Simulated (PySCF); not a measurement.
**The second ionisation energy along the halogens**

All values are computed (PySCF 2.14, energy differences of UHF-based or UKS calculations, no spin-orbit coupling). Values in eV. The last column holds reference values (NIST; (s) semi-empirical, (t) theoretical, else measured). Unmarked ones compare directly (S terms, centres of terms, or small fine structure); those marked * lie between the lowest fine-structure levels and include a spin-orbit shift.

```json
{"element": "F (aug-cc-pVQZ, non-relativistic)", "configurations": "[He] 2s2 2p4 → [He] 2s2 2p3", "UHF": "33.394", "MP2 (valence)": "34.754", "SCS-MP2 (valence)": "34.888", "LDA": "35.279", "PBE0": "35.257", "r2SCAN": "35.116", "reference": "34.950"}
{"element": "Cl (aug-cc-pV(Q+d)Z, non-relativistic)", "configurations": "[Ne] 3s2 3p4 → [Ne] 3s2 3p3", "UHF": "22.597", "MP2 (valence)": "23.496", "SCS-MP2 (valence)": "23.604", "LDA": "23.983", "PBE0": "23.845", "r2SCAN": "23.807", "reference": "23.771"}
{"element": "Br (aug-cc-pVQZ-PP with ECP10MDF, ECP)", "configurations": "[Ar] 3d10 4s2 4p4 → [Ar] 3d10 4s2 4p3", "UHF": "20.230", "MP2 (valence)": "21.047", "SCS-MP2 (valence)": "21.141", "LDA": "21.573", "PBE0": "21.327", "r2SCAN": "21.410", "reference": "21.409"}
{"element": "I (aug-cc-pVQZ-PP with ECP28MDF, ECP)", "configurations": "[Kr] 4d10 5s2 5p4 → [Kr] 4d10 5s2 5p3", "UHF": "17.663", "MP2 (valence)": "18.403", "SCS-MP2 (valence)": "18.489", "LDA": "19.024", "PBE0": "18.726", "r2SCAN": "18.747", "reference": "18.750"}
{"element": "At (aug-cc-pVQZ-PP with ECP60MDF, ECP)", "configurations": "[Xe] 4f14 5d10 6s2 6p4 → [Xe] 4f14 5d10 6s2 6p3", "UHF": "16.641", "MP2 (valence)": "17.374", "SCS-MP2 (valence)": "17.456", "LDA": "18.063", "PBE0": "17.721", "r2SCAN": "17.673", "reference": "17.88 ± 0.02 (s) *"}
```

```tsv
method	elements	mean error (eV)	mean absolute error (eV)	largest error (eV)
UHF	4	-1.249	1.249	-1.556
MP2 (valence)	4	-0.295	0.295	-0.361
SCS-MP2 (valence)	4	-0.189	0.189	-0.268
LDA	4	0.245	0.245	0.329
PBE0	4	0.069	0.122	0.307
r2SCAN	4	0.050	0.051	0.166
```

For At a determinant mixes LS terms or the coupling is close to jj, so these rows are model values.

Errors include the incompleteness of the basis and the frozen core.

"Valence" correlates the outer s and p shells and, in groups 3 to 12 and the f block, the outer d or f shell, open or full, or the next shell where the ion has no valence electron left; the wider scheme adds the next inner shell.
